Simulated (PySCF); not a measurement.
Isomers C7H13NSi:

A. `CC#C[Si]1(N(C)C)CC1`
B. `C(=C)([SiH2]/N=C\C)C1CC1`
C. `C=C1CC/C1=C/C[SiH2]N`
D. `C=C1CC/C1=C\C[SiH2]N`

Spectrum 1. 1H NMR (300 MHz, computed): δ 2.73 (s, 6H), 2.05 (s, 3H), 0.86 (m, 2H), 0.56 (m, 2H). 13C{1H} NMR (computed): δ 113.3 (C), 81.5 (C), 44.1 (CH3), 6.0 (CH3), 5.1 (CH2).

Spectrum 2. 1H NMR (300 MHz, computed): δ 5.91 (t, 1H), 5.89 (br s, 1H), 5.29 (br s, 1H), 4.93 (t, 2H), 2.66 (m, 2H), 2.63 (m, 2H), 2.07 (m, 2H), 0.14 (br s, 2H). 13C{1H} NMR (computed): δ 155.4 (C), 142.4 (C), 132.9 (CH), 114.9 (CH2), 28.2 (CH2), 28.0 (CH2), 20.9 (CH2).

Spectrum 3. 1H NMR (300 MHz, computed): δ 6.17 (t, 1H), 5.49 (br s, 1H), 4.99 (br s, 1H), 4.81 (t, 2H), 2.76 (m, 2H), 2.64 (m, 2H), 1.80 (m, 2H), 0.09 (br s, 2H). 13C{1H} NMR (computed): δ 154.9 (C), 145.2 (C), 125.2 (CH), 107.3 (CH2), 28.0 (CH2), 26.8 (CH2), 19.0 (CH2).

Spectrum 4. 1H NMR (300 MHz, computed): δ 8.91 (q, 1H), 6.28 (br s, 1H), 5.27 (s, 2H), 5.21 (br s, 1H), 2.05 (d, 3H), 1.70 (m, 1H), 0.78 (m, 2H), 0.64 (m, 2H). 13C{1H} NMR (computed): δ 180.9 (CH), 154.6 (C), 132.5 (CH2), 29.4 (CH3), 24.8 (CH), 8.3 (CH2).

[PySCF 2.14.0 with density-fitted response routines: GFN2-xTB structure; PBE0/pcSseg-1 with gauge-including orbitals; in vacuum; rapidly exchanging positions averaged; single conformer; relativity neglected]

Referencing at the same level of theory: 1H (σ = 31.72 ppm), 13C (σ = 186.93 ppm) vs TMS. Where no couplings were computed, multiplicities follow the n + 1 count of equivalent neighbours, and m marks all less simple cases (inequivalent or close neighbours, rings, F or P nearby). Shifts are as computed. Against solution values, carbons near 30 ppm lie about +3 ppm off and those near 130 ppm about +5 ppm. Of 1309 compounds with measured shifts, 239 miss one by over three times the rms of a fit or turn the order of signals round; such compounds aren't used in these exercises. OH and NH positions are gas-phase values without hydrogen bonding to other molecules.

Task: Match each spectrum to its structure.

Result: 1–A, 2–C, 3–D, 4–B.

- Spectrum 1 (A): 5 13C signals; δC 81.5 is an alkyne carbon; δC 44.1 is a methyl carbon bonded to N.
- Spectrum 2 (C): 7 13C signals; δC 155.4 is a fully substituted alkene carbon; δC 142.4 is a fully substituted alkene carbon.
- Spectrum 3 (D): 7 13C signals; δC 154.9 is a fully substituted alkene carbon; δC 145.2 is a fully substituted alkene carbon.
- Spectrum 4 (B): 6 13C signals; δC 154.6 is a fully substituted alkene carbon; δC 132.5 is a terminal =CH2 carbon.

Time and hardware: 4 timed runs behind this (PBE0/pcSseg-1 NMR shielding; inputs of 22 atoms) needed 2 to 2.5 min of wall time each, on one thread of Intel Xeon at 2.5 GHz. The hosts were shared with other jobs, which can slow a run.
